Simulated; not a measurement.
Cost against result

Saddle point of C2H4BrCl, singlet (C₂H₄BrCl (ClCCBr) → C₂H₃Cl (C=CCl) + HBr; bonds formed: Br1–H8; bonds broken: Br1–C2, C5–H8), PBE0-D4/def2-TZVP structure:

Br1  (-2.354, 0.355, -0.344)
C2  (0.044, -0.784, -0.117)
H3  (-0.388, -1.451, 0.618)
H4  (0.001, -1.075, -1.158)
C5  (0.681, 0.380, 0.294)
Cl6  (1.619, 1.311, -0.821)
H7  (0.946, 0.521, 1.336)
H8  (-0.550, 0.743, 0.191)
(Å)

Barriers are electronic and count from the start structure reached by relaxing down the imaginary mode.

Computed with an electronic-structure code (basis: as named in each row); correlated methods freeze the cores. Filled d shells of the heavier atoms are correlated. The def2 sets are not built for correlating such inner shells, so the correlated values are less sure here. B3LYP uses VWN-RPA correlation. Extrapolation: Hartree–Fock as exp(−7.88 √X), correlation as X^−2.97.

Times are rough, for one single point on 4 threads of a shared host (Oxide Virtual Turin-like).

The estimate by CCSD(T) at an estimated basis limit (MP2 extrapolated from triple and quadruple zeta, plus CCSD(T) − MP2 in triple zeta) is 2.791 eV.

| method | basis | time (s) | barrier (eV) | method less estimate |
| --- | --- | --- | --- | --- |
| HF | STO-3G | under 1 | 6.029 | 3.238 |
| PBE-D4 | STO-3G | under 1 | 4.087 | 1.296 |
| SPW92 | def2-SVP | under 1 | 2.318 | -0.473 |
| SPW92 | def2-TZVPP | 1 | 2.278 | -0.513 |
| B3LYP-D4 | 6-31G | 1 | 2.619 | -0.172 |
| PBE0-D4 | def2-SVP | 1 | 2.655 | -0.136 |
| PBE-D4 | def2-TZVPP | 1 | 2.310 | -0.481 |
| BLYP-D4 | def2-TZVPP | 1 | 2.257 | -0.535 |
| PBE-D4 | def2-SVP | 2 | 2.349 | -0.442 |
| r2SCAN-D4 | def2-TZVPP | 2 | 2.449 | -0.342 |
| BHLYP-D4 | def2-TZVPP | 2 | 2.790 | -0.002 |
| PBE0-D4 | def2-TZVPP | 3 | 2.603 | -0.188 |
| B3LYP-D4 | def2-TZVPP | 3 | 2.502 | -0.290 |
| CAM-B3LYP-D4 | def2-TZVPP | 4 | 2.698 | -0.093 |
| RPA on PBE | def2-TZVPP | 4 | 2.777 | -0.014 |
| B97M-V | def2-TZVPP | 4 | 2.586 | -0.206 |
| wB97M-V | def2-SVP | 5 | 2.813 | 0.022 |
| r2SCAN0-D4 | def2-TZVPP | 5 | 2.662 | -0.129 |
| B2PLYP | def2-TZVPP | 5 | 2.649 | -0.142 |
| PBE-QIDH | def2-TZVPP | 6 | 2.843 | 0.052 |
| wB97X-V | def2-TZVPP | 6 | 2.850 | 0.059 |
| CCSD(T) | def2-SVP | 7 | 2.919 | 0.128 |
| wB97M-V | def2-TZVPP | 7 | 2.742 | -0.050 |
| MP2 | def2-QZVPP | 21 | 2.915 | 0.123 |
| CCSD(T) | def2-TZVPP | 94 | 2.842 | 0.050 |

All methods are single points on the PBE0-D4 structures.

T1 diagnostic: at most 0.021.
